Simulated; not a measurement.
A set of 12 reactions (group exchange), with CCSD(T)/CBS values in kJ/mol:

| reaction | ΔE |
| --- | --- |
| `N/C([SiH3])=C\O` + `[NH2][GeH3]` → `[SiH3][GeH3]` + `NC(N)=CO` | 47.5 |
| `F[CH2][GaH][SnH3]` + `COCS` → `SC[O][SnH3]` + `[CH3][GaH][CH2]F` | -46.0 |
| `[OH][Sn]([F])([F])[F]` + `OC(F)[SeH]` → `[F][Sn]([F])([F])[SeH]` + `OC(O)F` | -84.9 |
| `C=C[Si](N)(O)O` + `C=O` → `N[Si](O)(O)C=O` + `C=C` | 15.8 |
| `OC/C=C/Br` + `NBCl` → `NB(Cl)CO` + `C=CBr` | -22.5 |
| `CC(O)(F)[SiH2]F` + `CC[SiH3]` → `CC([SiH3])[SiH2]F` + `CC(O)F` | -37.7 |
| `C[CH2][GaH][CH3]` + `N#[C][GeH3]` → `[CH3][GaH][GeH2][C]#N` + `CC` | -66.8 |
| `S[SiH2][GeH3]` + `CCBr` → `[GeH3][CH2]CBr` + `[SiH3]S` | 33.9 |
| `C=[CH][GaH][GeH3]` + `CB(N)F` → `NB(F)[CH2][GeH3]` + `C=[CH][GaH2]` | 50.0 |
| `CCC[CH](Cl)[InH2]` + `CF` → `F[CH2][InH2]` + `CCCCCl` | 24.9 |
| `[SiH3][GeH2][SiH2][GeH2][SiH2][GeH3]` + `[GeH3][GeH3]` → `[GeH3][SiH2][GeH2][SiH2][GeH2][GeH3]` + `[SiH3][GeH3]` | -1.2 |
| `FB[SiH2][SiH3]` + `F[CH2][AlH2]` → `F[CH]([AlH2])[SiH2][SiH3]` + `BF` | -14.7 |

Gas-phase electronic energies from the program, PBE0-D4/def2-TZVP geometries. CCSD(T)/CBS is the MP2 limit (def2-TZVPP, def2-QZVPP) plus CCSD(T) − MP2 in def2-TZVPP, frozen cores. This one scheme is used for every species. Double bonds are as drawn, so ΔE can hold a change between cis and trans. Functionals use def2-TZVPP. B3LYP here is the variant with VWN-RPA as its local correlation; programs differ in this. def2 core potentials past Kr. For Br, Ga, Ge, In, Se, Sn outer-core shells are correlated without core-valence functions, which leaves a few kJ/mol of doubt a bond. Scalar relativity is left out up to krypton. Each species was taken in one conformer, which may not be the lowest.

Problem. Give the mean, mean absolute and largest difference (level minus CCSD(T)/CBS, kJ/mol) for: PBE-D4, r2SCAN-D4, PBE0-D4, B3LYP-D4, ωB97M-V, PBE, B3LYP, HF/def2-TZVPP, SCS-MP2/def2-TZVPP, CCSD/def2-TZVPP, CCSD(T)/def2-TZVPP, HF/def2-QZVPP, MP2/def2-QZVPP, SCS-MP2/def2-QZVPP. (Best estimate.)

Solution. The program gave:
```json
{"level": "PBE-D4", "mean": "0.5", "mean absolute": "7.9", "largest": "-15.7"}
{"level": "r2SCAN-D4", "mean": "-0.6", "mean absolute": "4.9", "largest": "-11.2"}
{"level": "PBE0-D4", "mean": "-0.7", "mean absolute": "7.4", "largest": "16.4"}
{"level": "B3LYP-D4", "mean": "-0.6", "mean absolute": "5.5", "largest": "-13.2"}
{"level": "ωB97M-V", "mean": "-1.6", "mean absolute": "3.4", "largest": "-12.7"}
{"level": "PBE", "mean": "0.5", "mean absolute": "9.9", "largest": "-21.6"}
{"level": "B3LYP", "mean": "-0.6", "mean absolute": "8.8", "largest": "-25.9"}
{"level": "HF/def2-TZVPP", "mean": "-2.5", "mean absolute": "7.5", "largest": "-25.9"}
{"level": "SCS-MP2/def2-TZVPP", "mean": "0.0", "mean absolute": "4.1", "largest": "10.8"}
{"level": "CCSD/def2-TZVPP", "mean": "-0.5", "mean absolute": "2.8", "largest": "-10.1"}
{"level": "CCSD(T)/def2-TZVPP", "mean": "0.1", "mean absolute": "2.2", "largest": "-6.2"}
{"level": "HF/def2-QZVPP", "mean": "-2.5", "mean absolute": "7.3", "largest": "-25.8"}
{"level": "MP2/def2-QZVPP", "mean": "-0.1", "mean absolute": "4.1", "largest": "9.5"}
{"level": "SCS-MP2/def2-QZVPP", "mean": "0.0", "mean absolute": "3.8", "largest": "10.1"}
```

The largest T1 diagnostic in the set is 0.015, for `C=O` (customary mark 0.02).

CCSD(T)/CBS is a level of theory with its own doubt, and the functionals carry their triple-zeta basis error, so these figures describe this set and don't rank the functionals.

Wall times of runs on species here (4 to 20 atoms): PBE-D4/def2-TZVPP single point (47 runs), 0.4 to 11 s each on 2 to 6 threads, plus one NVIDIA H100 GPU for 5 of the runs; r2SCAN-D4/def2-TZVPP single point (47 runs), 0.7 to 15 s each on 2 to 6 threads, plus one NVIDIA H100 GPU for 5 of the runs; B97M-V/def2-TZVPP single point (34 runs), 1.1 to 29 s each on 2 to 6 threads, plus one NVIDIA H100 GPU for 3 of the runs; CCSD(T)/def2-QZVPP single point (8 runs), 4.8 s to 4.8 min each on 2 threads, plus one NVIDIA H100 GPU for 4 of the runs; PBE0-D4/def2-TZVP relaxation (47 runs), 1.9 s to 4.9 min each on 2 to 6 threads, plus one NVIDIA H100 GPU for 7 of the runs; PBE0-D4/def2-TZVP vibrational analysis (32 runs), 2.1 s to 5.5 min each on 2 to 4 threads, plus one NVIDIA H100 GPU for one of the runs. They ran on various AMD EPYC, Arm Neoverse and Intel Xeon processors (where recorded). Some hosts and some GPUs were shared, and the program was a development build.
